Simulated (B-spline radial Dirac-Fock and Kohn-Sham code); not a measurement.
## X-ray scattering factor of Nd²⁺

System: the Nd²⁺ ion, configuration 1s2 2s2 2p6 3s2 3p6 3d10 4s2 4p6 4d10 4f4 5s2 5p6, inside a Watson sphere of charge -2 and radius 2 Å (a model of the Madelung potential; inside it an electron's potential energy is raised by 14.4 eV).

Model: relativistic Hartree-Fock (Dirac-Fock) wave functions, averaged over the configuration. Program: a radial finite-basis atomic code. f₀ is the Fourier transform of the spherical electron density, S the Waller-Hartree incoherent function, and s = sin θ/λ. The electron scattering factor follows from the Mott-Bethe formula f_e = 0.023934 Å⁻¹·(Z − f₀)/s².

```
s (Å⁻¹)      f₀       S  f_e (Å)
      0  58.000   0.000        –
   0.05  57.244   0.826   26.389
    0.1  55.148   2.912   11.613
   0.15  52.147   5.496    8.354
    0.2  48.742   8.063    6.736
   0.25  45.338  10.471    5.615
    0.3  42.176  12.716    4.740
   0.35  39.341  14.780    4.036
    0.4  36.826  16.638    3.467
   0.45  34.580  18.296    3.004
    0.5  32.547  19.795    2.628
    0.6  28.962  22.489    2.063
    0.7  25.901  24.949    1.666
    0.8  23.325  27.245    1.372
    0.9  21.212  29.391    1.146
      1  19.510  31.384    0.969
    1.1  18.137  33.211    0.828
    1.2  17.002  34.860    0.715
    1.4  15.138  37.626    0.548
    1.6  13.495  39.803    0.435
    1.8  11.933  41.575    0.355
      2  10.472  43.082    0.296
    2.5   7.601  46.103    0.201
      3   5.957  48.384    0.144
    3.5   5.083  50.147    0.107
      4   4.513  51.535    0.083
      5   3.542  53.527    0.054
      6   2.688  54.790    0.038
```

f₀ starts at the number of electrons, 58, and has fallen to half at s ≈ 0.60 Å⁻¹. The sum of ⟨r²⟩ over the electrons is 41.90 bohr². For an ion f_e diverges as s goes to zero, because of the net charge.

Values without a named source are computed, but for edge energies of neutral atoms, which are taken from tables.
